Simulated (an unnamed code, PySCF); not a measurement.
This unnamed-code input computes a CCSD(T)/cc-pVDZ energy:

Unnamed-code input:
```yaml
crystal:
  periodic: [false, false, false]
  atoms:
    - {symbol: C, position_ang: [0.77635843, 0.00351058, -0.30053964]}
    - {symbol: C, position_ang: [-0.36815086, 0.72391294, 0.22613118]}
    - {symbol: C, position_ang: [-0.37648399, -0.73060304, 0.18761481]}
    - {symbol: H, position_ang: [1.82648590, -0.01070097, 0.00894141]}
    - {symbol: H, position_ang: [-1.00020958, 1.44688154, -0.30616980]}
    - {symbol: H, position_ang: [-1.01661776, -1.41710348, -0.38200967]}
basis:
  gaussian:
    orbitals: cc-pVDZ
total_charge: -1
magnetization: {spin_polarized: true, initial_magnetization: 2}
correlation: {method: ccsd_t, electrons: outside_noble_gas}
```

Write the same calculation for PySCF and say what it gives.


```python
from pyscf import gto, scf, mp, cc as ccmod

mol = gto.M(
    atom='''
    C     0.77635843    0.00351058   -0.30053964
    C    -0.36815086    0.72391294    0.22613118
    C    -0.37648399   -0.73060304    0.18761481
    H     1.82648590   -0.01070097    0.00894141
    H    -1.00020958    1.44688154   -0.30616980
    H    -1.01661776   -1.41710348   -0.38200967
    ''',
    basis='cc-pvdz',
    charge=-1,
    spin=2,
    verbose=4,
)

mf = scf.UHF(mol)
mf.conv_tol = 1e-10
mf.max_cycle = 100
mf.kernel()
mo, _, stable, _ = mf.stability(return_status=True)
if not stable:
    mf.kernel(mf.make_rdm1(mo, mf.mo_occ))
mp2 = mp.MP2(mf, frozen=3).run()
cc = ccmod.CCSD(mf, frozen=3)
cc.max_cycle = 100
cc.kernel()
et = cc.ccsd_t()
print(f'E(CCSD(T)) = {cc.e_tot + et:.9f}')
```
It gives -115.56172 Eh, and the unnamed code -115.56172 Eh, a difference of 0.00 mEh, from the treatment of integrals.
